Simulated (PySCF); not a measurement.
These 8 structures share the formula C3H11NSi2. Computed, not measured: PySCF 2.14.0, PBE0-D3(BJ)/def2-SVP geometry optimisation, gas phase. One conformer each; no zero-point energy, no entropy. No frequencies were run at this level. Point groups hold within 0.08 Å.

Question: Order them by energy at this level, lowest first, and give relative energies in kJ/mol.
A. `[CH2:1]=[C:2]([CH3:3])[SiH2:4][NH:5][SiH3:6]` with C1–C2–Si4–N5 -2°, C2–Si4–N5–Si6 -83°
B. `[CH3:1][NH:2][CH:3]1[SiH2:4][CH2:5][SiH2:6]1` with C1–N2–C3–Si4 -173°, N2–C3–Si4–C5 144°, C3–Si4–C5–Si6 -20°, Si4–C5–Si6–C3 20°, N2–C3–Si6–C5 -144°
C. `[CH2:1]=[CH:2][CH2:3][N:4]([SiH3:5])[SiH3:6]` with C1–C2–C3–N4 122°, C2–C3–N4–Si5 -67°
D. `[CH3:1][Si@@H:2]1[CH2:3][CH2:4][SiH2:5][NH:6]1` with C1–Si2–C3–C4 -149°, Si2–C3–C4–Si5 36°, C3–C4–Si5–N6 -27°, C4–Si5–N6–Si2 7°
E. `[SiH3:1][SiH2:2][NH:3][CH:4]1[CH2:5][CH2:6]1` with Si1–Si2–N3–C4 175°, Si2–N3–C4–C5 -138°
F. `[CH3:1][NH:2][SiH:3]1[CH2:4][SiH2:5][CH2:6]1` with C1–N2–Si3–C4 -165°
G. `[CH3:1][C@@H:2]1[CH2:3][SiH2:4][NH:5][SiH2:6]1` with C1–C2–C3–Si4 -164°, C2–C3–Si4–N5 29°, C3–Si4–N5–Si6 -9°, Si4–N5–Si6–C2 -10°
H. `[CH2:1]=[CH:2][CH2:3][SiH2:4][SiH2:5][NH2:6]` with C1–C2–C3–Si4 106°, C2–C3–Si4–Si5 171°, C3–Si4–Si5–N6 -58°, Si4–Si5–N6–H -56° and 166°

Answer: D (0.0), G (42.6), F (128.9), A (156.5), H (211.2), C (228.7), B (249.6), E (258.9).

As drawn, the lowest has an Si–C bond, which the highest lacks; the highest has a three-membered ring and an Si–Si bond, which the lowest lacks. Neighbours about 10 kJ/mol apart or less (CNC1[SiH2]C[SiH2]1 and [SiH3][SiH2]NC1CC1) can change places with a better method, another conformer or zero-point energy.

```csv
SMILES,E (Eh),E rel (kJ/mol),dipole (D),point group,"A, B, C (MHz)"
C[Si@@H]1CC[SiH2]N1,-753.99829,0.0,0.80,C1,"4057, 1698, 1347"
C[C@@H]1C[SiH2]N[SiH2]1,-753.98208,42.6,0.08,C1,"3405, 1981, 1342"
CN[SiH]1C[SiH2]C1,-753.94921,128.9,1.42,C1,"4791, 1378, 1237"
C=C(C)[SiH2]N[SiH3],-753.93869,156.5,0.91,C1,"4491, 1137, 996.3"
C=CC[SiH2][SiH2]N,-753.91785,211.2,1.70,C1,"5517, 880.8, 825.0"
C=CCN([SiH3])[SiH3],-753.91117,228.7,0.78,C1,"2954, 1522, 1101"
CNC1[SiH2]C[SiH2]1,-753.90324,249.6,1.13,C1,"3721, 1668, 1234"
[SiH3][SiH2]NC1CC1,-753.89969,258.9,1.16,C1,"6430, 908.2, 865.3"
```

Question: How do the relative energies change in single points at PBE0/pcSseg-1 (no added dispersion term) on the same geometries?

Answer: 
```json
{"SMILES": "C[Si@@H]1CC[SiH2]N1", "PBE0-D3(BJ)/def2-SVP (kJ/mol)": "0.0", "PBE0/pcSseg-1 (kJ/mol)": "0.0", "shift": "0.0"}
{"SMILES": "C[C@@H]1C[SiH2]N[SiH2]1", "PBE0-D3(BJ)/def2-SVP (kJ/mol)": "42.6", "PBE0/pcSseg-1 (kJ/mol)": "45.6", "shift": "+3.0"}
{"SMILES": "CN[SiH]1C[SiH2]C1", "PBE0-D3(BJ)/def2-SVP (kJ/mol)": "128.9", "PBE0/pcSseg-1 (kJ/mol)": "125.9", "shift": "-3.0"}
{"SMILES": "C=C(C)[SiH2]N[SiH3]", "PBE0-D3(BJ)/def2-SVP (kJ/mol)": "156.5", "PBE0/pcSseg-1 (kJ/mol)": "151.4", "shift": "-5.1"}
{"SMILES": "C=CC[SiH2][SiH2]N", "PBE0-D3(BJ)/def2-SVP (kJ/mol)": "211.2", "PBE0/pcSseg-1 (kJ/mol)": "202.5", "shift": "-8.7"}
{"SMILES": "C=CCN([SiH3])[SiH3]", "PBE0-D3(BJ)/def2-SVP (kJ/mol)": "228.7", "PBE0/pcSseg-1 (kJ/mol)": "227.6", "shift": "-1.1"}
{"SMILES": "CNC1[SiH2]C[SiH2]1", "PBE0-D3(BJ)/def2-SVP (kJ/mol)": "249.6", "PBE0/pcSseg-1 (kJ/mol)": "251.9", "shift": "+2.3"}
{"SMILES": "[SiH3][SiH2]NC1CC1", "PBE0-D3(BJ)/def2-SVP (kJ/mol)": "258.9", "PBE0/pcSseg-1 (kJ/mol)": "259.8", "shift": "+0.9"}
```

Each column counts from its own lowest isomer. The order is unchanged; the largest shift is 8.7 kJ/mol.

Question: As an exercise, what shares would exp(−E/RT) give at 1000 K from these electronic energies alone (no entropy, no degeneracies)?

Answer: RT = 8.314 kJ/mol: C[Si@@H]1CC[SiH2]N1 99.4 %, C[C@@H]1C[SiH2]N[SiH2]1 0.6 %, CN[SiH]1C[SiH2]C1 under 0.1 %, C=C(C)[SiH2]N[SiH3] under 0.1 %, C=CC[SiH2][SiH2]N under 0.1 %, C=CCN([SiH3])[SiH3] under 0.1 %, CNC1[SiH2]C[SiH2]1 under 0.1 %, [SiH3][SiH2]NC1CC1 under 0.1 %.

Wall-clock times with 17 atoms in the input: PBE0/pcSseg-1 NMR shielding (8 runs), 19 to 25 s each; PBE0-D3(BJ)/def2-SVP geometry optimisation (8 runs), 41 s to 4 min each. They ran on one thread (processor not recorded). Each time covers all that its run computed.
